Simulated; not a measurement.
The numbers below are computed, except where a source is named.
Po2+, 82 electrons, occupied as [Xe] 4f14 5d9 6s2 6p3 (not the ground configuration). Code: a radial shooting solver on a logarithmic mesh with Libxc functionals. Model: Dirac Kohn-Sham, BLYP, spin-unpolarised, spherical densities, finite nucleus; open shells fill j = l - 1/2 first; Fermi nuclear charge, rms radius 5.5628 fm.

Normalised radial functions P(r) = r R(r) (large component), r in bohr:

| r | 6s1/2 | 7s1/2 | 6d3/2 |
|---|---|---|---|
| 0.0008236 | 0.0367 | 0.0160 | 0.0000 |
| 0.0009665 | 0.0411 | 0.0179 | 0.0000 |
| 0.001134 | 0.0459 | 0.0200 | 0.0000 |
| 0.001331 | 0.0510 | 0.0223 | 0.0000 |
| 0.001562 | 0.0566 | 0.0247 | 0.0000 |
| 0.001833 | 0.0624 | 0.0272 | 0.0000 |
| 0.002134 | 0.0682 | 0.0297 | 0.0001 |
| 0.002504 | 0.0743 | 0.0324 | 0.0001 |
| 0.002939 | 0.0805 | 0.0351 | 0.0001 |
| 0.003449 | 0.0863 | 0.0376 | 0.0002 |
| 0.004047 | 0.0915 | 0.0399 | 0.0002 |
| 0.004749 | 0.0956 | 0.0417 | 0.0003 |
| 0.005573 | 0.0981 | 0.0428 | 0.0005 |
| 0.00654 | 0.0984 | 0.0429 | 0.0007 |
| 0.007675 | 0.0956 | 0.0417 | 0.0011 |
| 0.009007 | 0.0891 | 0.0388 | 0.0016 |
| 0.01057 | 0.0778 | 0.0339 | 0.0023 |
| 0.0124 | 0.0612 | 0.0267 | 0.0034 |
| 0.01456 | 0.0387 | 0.0169 | 0.0049 |
| 0.01708 | 0.0104 | 0.0045 | 0.0072 |
| 0.02004 | -0.0230 | -0.0101 | 0.0103 |
| 0.02352 | -0.0595 | -0.0260 | 0.0146 |
| 0.02738 | -0.0941 | -0.0410 | 0.0201 |
| 0.03214 | -0.1257 | -0.0548 | 0.0278 |
| 0.03771 | -0.1464 | -0.0638 | 0.0375 |
| 0.04426 | -0.1494 | -0.0651 | 0.0494 |
| 0.05193 | -0.1286 | -0.0560 | 0.0630 |
| 0.06095 | -0.0810 | -0.0353 | 0.0775 |
| 0.07152 | -0.0091 | -0.0039 | 0.0909 |
| 0.08393 | 0.0766 | 0.0335 | 0.1004 |
| 0.09849 | 0.1572 | 0.0686 | 0.1022 |
| 0.1156 | 0.2076 | 0.0905 | 0.0922 |
| 0.1356 | 0.2036 | 0.0886 | 0.0673 |
| 0.1592 | 0.1323 | 0.0573 | 0.0269 |
| 0.1868 | 0.0025 | 0.0005 | -0.0255 |
| 0.2192 | -0.1500 | -0.0660 | -0.0812 |
| 0.2572 | -0.2692 | -0.1176 | -0.1269 |
| 0.3019 | -0.2984 | -0.1294 | -0.1479 |
| 0.3514 | -0.2145 | -0.0916 | -0.1346 |
| 0.4124 | -0.0233 | -0.0070 | -0.0823 |
| 0.4839 | 0.2111 | 0.0952 | 0.0017 |
| 0.5679 | 0.3975 | 0.1742 | 0.0999 |
| 0.6665 | 0.4531 | 0.1926 | 0.1883 |
| 0.7821 | 0.3381 | 0.1336 | 0.2428 |
| 0.9178 | 0.0743 | 0.0096 | 0.2460 |
| 1.077 | -0.2631 | -0.1400 | 0.1916 |
| 1.264 | -0.5774 | -0.2638 | 0.0859 |
| 1.483 | -0.7884 | -0.3161 | -0.0555 |
| 1.741 | -0.8573 | -0.2718 | -0.2119 |
| 2.043 | -0.7916 | -0.1332 | -0.3613 |
| 2.397 | -0.6340 | 0.0704 | -0.4825 |
| 2.813 | -0.4423 | 0.2895 | -0.5583 |
| 3.301 | -0.2674 | 0.4691 | -0.5785 |
| 3.874 | -0.1385 | 0.5651 | -0.5417 |
| 4.51 | -0.0631 | 0.5603 | -0.4609 |
| 5.292 | -0.0226 | 0.4670 | -0.3454 |
| 6.21 | -0.0064 | 0.3286 | -0.2271 |
| 7.288 | -0.0014 | 0.1945 | -0.1294 |
| 8.552 | -0.0002 | 0.0954 | -0.0626 |
| 10.04 | 0.0000 | 0.0379 | -0.0251 |
| 11.78 | 0.0000 | 0.0118 | -0.0081 |
| 13.82 | 0.0000 | 0.0028 | -0.0020 |

6s1/2: eigenvalue -35.588 eV, 5 radial nodes at r = 0.0180, 0.0728, 0.187, 0.419, 0.952 bohr, <r> = 1.93 bohr, 90 % of the charge inside 2.77 bohr. 7s1/2 (empty): eigenvalue -10.989 eV, 6 radial nodes at r = 0.0180, 0.0728, 0.187, 0.417, 0.928, 2.28 bohr, <r> = 4.44 bohr, 90 % of the charge inside 6.27 bohr. 6d3/2 (empty): eigenvalue -10.054 eV, 3 radial nodes at r = 0.173, 0.483, 1.40 bohr, <r> = 3.74 bohr, 90 % of the charge inside 5.50 bohr.

Run time: the calculation behind this took 0.19 s of wall time on one thread (processor not recorded).
